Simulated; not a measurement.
Species: Eu+. Configuration: [Xe] 4f7 6s1 (the NIST ground configuration).

Calculated with a radial shooting solver on a logarithmic mesh with Libxc functionals: scalar-relativistic Kohn-Sham, PBE, spin-polarised, spherical densities, finite nucleus; open shells are filled with parallel spins first (spin-orbit coupling, left out, can overturn this in heavy ions); Fermi nuclear charge, rms radius 5.1115 fm.

Energy parts (hartree):
| part | energy |
|---|---|
| total | -10843.3988 |
| kinetic | 11615.2637 |
| electron-nucleus | -26416.8871 |
| Hartree | 4200.4662 |
| exchange-correlation | -242.2416 |

Orbitals (lengths in bohr, moments of r in powers of bohr):
orbital  occ.  eigenvalue (hartree)   <1/r>      <r^2>
1s up       1             -1777.483   70.22  0.0006793
1s down     1             -1777.483   70.22  0.0006793
2s up       1             -292.0447   16.27    0.01068
2s down     1             -292.0432   16.27    0.01068
2p up       3             -260.2417   15.23   0.008591
2p down     3             -260.2407   15.23   0.008591
3s up       1             -64.44122   5.961    0.07121
3s down     1             -64.35718   5.967    0.07109
3p up       3             -54.54117   5.611    0.07136
3p down     3             -54.45755   5.618    0.07121
3d up       5             -41.29205   5.325    0.06010
3d down     5             -41.22787   5.331    0.05992
4s up       1             -13.02855   2.506     0.3619
4s down     1             -12.82336   2.506     0.3617
4p up       3              -9.77302   2.304     0.4090
4p down     3              -9.56815   2.304     0.4089
4d up       5              -5.23663   2.024     0.4971
4d down     5              -5.03225   2.022     0.4985
5s up       1              -1.90781  0.9641      2.124
5s down     1              -1.78912  0.9443      2.197
5p up       3              -1.13115  0.8085      2.970
5p down     3              -1.04011  0.7872      3.102
4f up       7              -0.37882   1.424      1.222
6s up       1              -0.32767  0.3296      16.29
5d up       0              -0.27830  0.4707      9.216
5d down     0              -0.22672  0.4572      9.526
6p up       0              -0.20684  0.2564      26.59
4f down     0              -0.20173   1.355      1.598

The highest occupied level is 6s up at -8.916 eV. The electron density at the nucleus is 6.057e+05 e/bohr^3 (large components only). The density falls to 0.001 e/bohr^3 at r = 4.48 bohr. The spin density at the nucleus is 30.61 e/bohr^3 (1s 0.12, 2s -0.71, 3s -13.96, 4s 1.03, 5s 14.36, 6s 29.77).

The run behind this needed 0.3 s of wall time on one thread (processor not recorded).
